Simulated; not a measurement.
Results of a calculation; reference values are marked as such.
Ionisation ladder of radium, from Ra to Ra2+. Each ion is in the ground configuration listed by NIST, and IE = E(next ion) - E(this ion). Code: a radial shooting solver on a logarithmic mesh with Libxc functionals. Model: Dirac Kohn-Sham, PBE, spin-unpolarised, spherical densities, point nucleus; open shells fill j = l - 1/2 first.

species  configuration  E (hartree)  IE, Delta-SCF (eV)  IE, NIST (eV)    kind  error (eV)
Ra            [Rn] 7s2  -25050.2739               5.442          5.278    exp.      +0.164
Ra+           [Rn] 7s1  -25050.0739              10.130         10.147    exp.      -0.017
Ra2+              [Rn]  -25049.7016              32.094             31  theory      +1.094

Reference values: NIST Atomic Spectra Database (exp. = measured, semi-emp. = semi-empirical, theory = theoretical value adopted there). The ionisation energy per charge of the ion left behind rises most, in proportion, at Ra2+ ([Rn]), from 5.065 to 10.698 eV. Spin polarisation and multiplet splitting are left out, so open shells lie too high by an amount that depends on their filling.

Beside tabulated values, note that spin-unpolarised runs miss the spin-polarisation part of the exchange energy of open shells.

Timing: 4 timed runs behind this needed 0.25 to 5.2 s of wall time each, on one thread (processor not recorded).
